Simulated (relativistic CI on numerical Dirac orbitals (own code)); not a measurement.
**Fl LXVII: computed level list**

Calculated at this level of theory: Dirac-Coulomb-Breit CI, KLI orbitals optimised for each configuration, a model potential for QED, unscaled Slater integrals (own radial code, finite nucleus).

CI space (outside the closed core [Ar] 3d10): 4s2 4p6 4d10 4f2, 4s2 4p6 4d9 4f3, 4s2 4p6 4d10 4f 5s, 4s2 4p5 4d10 4f3, 4s2 4p6 4d10 5s2, 4s2 4p6 4d10 4f 5p, 4s2 4p6 4d9 4f2 5s, 4s 4p6 4d10 4f3, 4s2 4p6 4d10 5s 5p, 4s2 4p6 4d10 4f 5d, 4s2 4p6 4d9 4f 5s2, 4s2 4p6 4d9 4f2 5p, 4s2 4p6 4d10 5s 5d, 4s2 4p6 4d10 5p2, 4s2 4p6 4d10 4f 5f, 4s2 4p6 4d9 4f 5s 5p. Levels of other configurations are missing.

```csv
No.,Configuration,Term,J,E (eV),%,Next component (%),jj configuration (%)
41,4d9 4f3(2K°),3M°,9,460.119,35,23 1M°,4d5/2^5 4f5/2^2 4f7/2 (98)
42,4d9 4f3(2K°),3H°,4,460.179,28,22 1G°,4d5/2^5 4f5/2^2 4f7/2 (98)
43,4d9 4f3(2G°),3H°,6,460.713,29,29 3K°,4d5/2^5 4f5/2^2 4f7/2 (99)
44,4d9 4f3(4F°),5G°,5,460.987,30,19 3G°,4d5/2^5 4f5/2^2 4f7/2 (97)
45,4d9 4f3(4F°),3F°,2,461.779,27,13 5S°,4d5/2^5 4f5/2^2 4f7/2 (99)
46,4d9 4f3(2K°),3M°,10,461.970,37,30 3N°,4d5/2^5 4f5/2^2 4f7/2 (99)
47,4d9 4f3(4I°),3L°,7,462.056,33,32 3I°,4d5/2^5 4f5/2^2 4f7/2 (99)
48,4d9 4f3(2K°),3H°,5,462.484,27,25 3I°,4d5/2^5 4f5/2^2 4f7/2 (97)
49,4d9 4f3(2P°),3F°,4,462.746,27,22 5D°,4d5/2^5 4f5/2^2 4f7/2 (97)
50,4d9 4f3(4I°),5G°,2,463.138,30,26 3F°,4d5/2^5 4f5/2^2 4f7/2 (95)
51,4d9 4f3(2K°),3I°,6,463.820,32,26 3H°,4d5/2^5 4f5/2^2 4f7/2 (98)
52,4d9 4f3(2G°),3I°,7,464.219,40,33 3K°,4d5/2^5 4f5/2^2 4f7/2 (96)
53,4d9 4f3(4D°),3P°,0,464.257,45,36 5D°,4d5/2^5 4f5/2^2 4f7/2 (96)
54,4d9 4f3(4S°),3D°,1,464.520,32,31 5D°,4d5/2^5 4f5/2^2 4f7/2 (98)
55,4d9 4f3(2H°),3K°,8,464.925,36,35 3L°,4d5/2^5 4f5/2^2 4f7/2 (99)
56,4d9 4f3(2K°),1I°,6,465.036,26,22 3K°,4d5/2^5 4f5/2^2 4f7/2 (98)
57,4d9 4f3(4F°),3H°,4,465.544,29,27 3F°,4d5/2^5 4f5/2^2 4f7/2 (99)
58,4d9 4f3(4F°),3G°,3,466.527,21,19 3D°,4d5/2^5 4f5/2^2 4f7/2 (98)
59,4d9 4f3(4S°),3D°,2,467.582,31,20 1D°,4d5/2^5 4f5/2^2 4f7/2 (98)
60,4d9 4f3(2G°),3I°,6,467.875,25,23 1I°,4d5/2^5 4f5/2^2 4f7/2 (98)
61,4d9 4f3(2K°),3H°,5,468.852,31,21 3I°,4d5/2^5 4f5/2^2 4f7/2 (97)
62,4d9 4f3(4F°),3F°,2,469.787,40,20 3D°,4d5/2^5 4f5/2^2 4f7/2 (99)
63,4d9 4f3(2K°),1L°,8,470.269,35,23 3L°,4d5/2^5 4f5/2^2 4f7/2 (98)
64,4d9 4f3(2G°),3D°,1,471.088,48,23 5D°,4d5/2^5 4f5/2^2 4f7/2 (99)
65,4d9 4f3(2I°),3G°,3,471.846,37,15 1F°,4d5/2^5 4f5/2^2 4f7/2 (98)
66,4d9 4f3(2D°),3S°,1,472.503,25,19 5D°,4d5/2^5 4f5/2^2 4f7/2 (96)
67,4d9 4f3(2I°),3H°,4,472.564,29,22 3G°,4d5/2^5 4f5/2^2 4f7/2 (98)
68,4d9 4f3(4G°),5I°,6,472.677,37,28 3I°,4d5/2^5 4f5/2^2 4f7/2 (98)
69,4d9 4f3(4G°),5D°,0,473.359,57,26 3P°,4d5/2^5 4f5/2^2 4f7/2 (98)
70,4d9 4f3(4F°),5F°,4,474.291,20,18 5G°,4d5/2^5 4f5/2^2 4f7/2 (96)
71,4d9 4f3(2D°),3G°,5,474.937,30,16 5H°,4d5/2^5 4f5/2^2 4f7/2 (99)
72,4d9 4f3(2K°),3L°,9,475.890,34,26 1M°,4d5/2^5 4f5/2^2 4f7/2 (96)
73,4d9 4f3(2K°),1K°,7,476.192,27,25 3K°,4d5/2^5 4f5/2^2 4f7/2 (97)
74,4d9 4f3(2F°),3H°,6,477.243,32,25 3I°,4d5/2^5 4f5/2^2 4f7/2 (97)
75,4d9 4f3(2D°),3D°,3,477.864,20,19 3G°,4d5/2^5 4f5/2^2 4f7/2 (96)
76,4d9 4f3(2G°),3I°,7,477.876,30,26 3K°,4d5/2^5 4f5/2^2 4f7/2 (96)
77,4d9 4f3(2I°),3I°,5,478.043,26,24 3G°,4d5/2^5 4f5/2^2 4f7/2 (98)
78,4d9 4f3(4F°),5P°,1,478.327,26,26 3D°,4d5/2^5 4f5/2^2 4f7/2 (97)
79,4d9 4f3(2D°),3G°,4,478.709,28,22 5G°,4d5/2^5 4f5/2^2 4f7/2 (98)
80,4d9 4f3(2G°),3F°,2,478.790,24,19 3D°,4d5/2^5 4f5/2^2 4f7/2 (97)
81,4d9 4f3(4G°),5D°,2,479.750,31,20 3P°,4d5/2^5 4f5/2^2 4f7/2 (96)
82,4d9 4f3(4D°),3G°,3,479.785,21,18 5D°,4d5/2^5 4f5/2^2 4f7/2 (97)
83,4d9 4f3(2K°),3K°,8,480.448,33,26 3L°,4d5/2^5 4f5/2^2 4f7/2 (98)
84,4d9 4f3(4D°),3D°,1,481.746,34,17 5F°,4d5/2^5 4f5/2^2 4f7/2 (97)
85,4d9 4f3(2H°),3G°,5,481.998,23,21 3H°,4d5/2^5 4f5/2^2 4f7/2 (97)
```

Energies count from the lowest computed level; ° marks odd parity. Percentages are summed over parent terms; the parents shown are those of the largest component, closed shells are left out there. Filled j subshells are mostly left out of the jj labels.

The mean weight of the leading LS term, summed over parents, in these 45 levels is 31 %, and that of the leading jj configuration (from the same eigenvectors) 98 %, so jj coupling describes them better and the LS labels are nominal.

At this charge energies of transitions that change n are usually good to better than 1 %, and those within a shell (Δn = 0) to a few per cent.

LS names give the leading component of a level, which can be under half, so a name can repeat, a term be missing and a line seem to break the LS rules.

Cost: the calculation behind this took 1.7 s of wall time on one thread (processor not recorded).
